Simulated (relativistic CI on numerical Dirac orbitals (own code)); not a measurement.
## Cf LVIII: sensitivity of the levels to the model

Base calculation: Dirac-Coulomb-Breit CI, separate exchange-only KLI orbitals for each configuration, a model potential for QED, unscaled Slater integrals.

CI space (outside the closed core [Ar] 3d10): 4s2.4p6.4d5, 4s2.4p6.4d4.4f, 4s2.4p5.4d6, 4s.4p6.4d5.4f, 4p6.4d7, 4p5.4d8, 4s2.4p6.4d3.5s2, 4s2.4p6.4d2.4f.5s2, 4s.4p6.4d3.4f.5s2. Double excitations out of closed p, d and f shells are left out; levels of such configurations are missing from the list, as are those of other unlisted configurations, and high levels can miss mixing partners.

Variants: (1) QED terms removed; (2) only the first configuration. Shifts of the energy above 4s2.4p6.4d5 2D_5/2, in cm⁻¹, for the lowest level and the first level of each name with at least 55 % of one term (blank where a level changes its place among those of its configuration and J or its character, or is not in the variant):

```json
{"Level": "4s2.4p6.4d5 2D_5/2", "Base": "0", "Δ(1)": "0", "Δ(2)": "0"}
{"Level": "4s2.4p6.4d5 2D_3/2", "Base": "798442", "Δ(1)": "-1367", "Δ(2)": "+529"}
{"Level": "4s2.4p6.4d5 4G_9/2", "Base": "1254931", "Δ(1)": "-2689", "Δ(2)": "-585"}
{"Level": "4s2.4p6.4d5 2I_13/2", "Base": "1274866", "Δ(1)": "-2691", "Δ(2)": "-590"}
{"Level": "4s2.4p6.4d5 4D_1/2", "Base": "1277082", "Δ(1)": "-2693", "Δ(2)": "-579"}
{"Level": "4s2.4p6.4d5 2G_7/2", "Base": "1331269", "Δ(1)": "-2691", "Δ(2)": "-589"}
{"Level": "4s2.4p6.4d5 4F_5/2", "Base": "1337549", "Δ(1)": "-2688", "Δ(2)": "+65"}
{"Level": "4s2.4p6.4d5 2P_3/2", "Base": "1487708", "Δ(1)": "-2685", "Δ(2)": "+132"}
```

At this charge energies of transitions that change n are usually good to better than 1 %, and those within a shell (Δn = 0) to a few per cent.

Ionisation energy from the two ground configurations alone: base 3581.25 eV. The NIST ASD value (theoretical) is 3581 eV.

LS names give the leading component of a level, which can be under half, so a name can repeat, a term be missing and a line seem to break the LS rules.

Cost: 3 timed runs behind this needed 0.06 to 1.2 s of wall time each, on one thread of Intel Xeon Platinum 8488C (Sapphire Rapids). The hosts were shared with other jobs.
